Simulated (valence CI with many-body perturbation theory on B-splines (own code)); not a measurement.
**Cf LXVII in brief**

Level of theory: valence CI with perturbative core correlation (CI+MBPT): four valence electrons over a frozen Dirac-Fock core [Ar] 3d10, radial functions for each j: 11 s, 11 p, 10 d, 8 f, 5 g, 2 h, with the one-electron correlation potential Σ1, the two-electron term Σ2, the three-electron term Σ3, Breit, model QED; selected CI, second order for the rest, scaled by the run's own slope (own B-spline code, finite nucleus).

The last digits are not significant, and no measured levels were compared; by estimate large intervals hold to a few tenths of a per cent, small ones and those within an open d or f shell to about a per cent. Among the levels kept, up to 570 cm⁻¹ of a level comes from second order outside the variational space, and about a tenth of that is noise between levels of different J, which matters for small intervals.

Levels are named by their leading jj configuration (3d3/2^4 stands for four electrons in 3d with j = 3/2), which in mixed levels can hold well under half, so a name can repeat and another be missing.

Rates and lifetimes use the calculated energies. Strong lines usually hold to 10 to 20 %, long lifetimes can be off by a factor of two.

**Question.** What is the ground level?

**Answer.** (4s^2 4p1/2^2) J=0, composition 68 % 4s²4p² ³P + 32 % 4s²4p² ¹S.

**Question.** What is the ionisation energy?

**Answer.** 5100.4 eV; NIST lists 5100 ± 40 eV (theoretical).

**Question.** Where does the other parity begin?

**Answer.** At (4s 4p1/2^2 4p3/2) J=2, 601.1 eV.

**Question.** Name the longest-lived excited levels whose lifetime is computed, and their main decay.

**Answer.** (4s^2 4p1/2 4p3/2) J=2 at 441.3 eV lives 16.2 ns, mostly by E2 to (4s^2 4p1/2^2) J=0; (4s^2 4p1/2 4p3/2) J=1 at 435.2 eV lives 2.06 ns, mostly by M1 to (4s^2 4p1/2^2) J=0; (4s^2 4p3/2 4d5/2) J=4 at 1207.4 eV lives 1.13 ns, mostly by M1 to (4s^2 4p1/2 4d5/2) J=3.

**Question.** How well does LS coupling describe the low levels?

**Answer.** Among the lowest 20 levels the leading LS term, summed over configurations, holds 59 % on average. For single configurations the figures are 58 % in LS and 98 % in jj coupling. Terms mix most in the J = 2 level at 954.1 eV, where the leading one holds 26 %.

Time and hardware: the run behind this needed 4.4 min on one thread of Arm Neoverse N1. The host was shared with other jobs, which can slow a run.
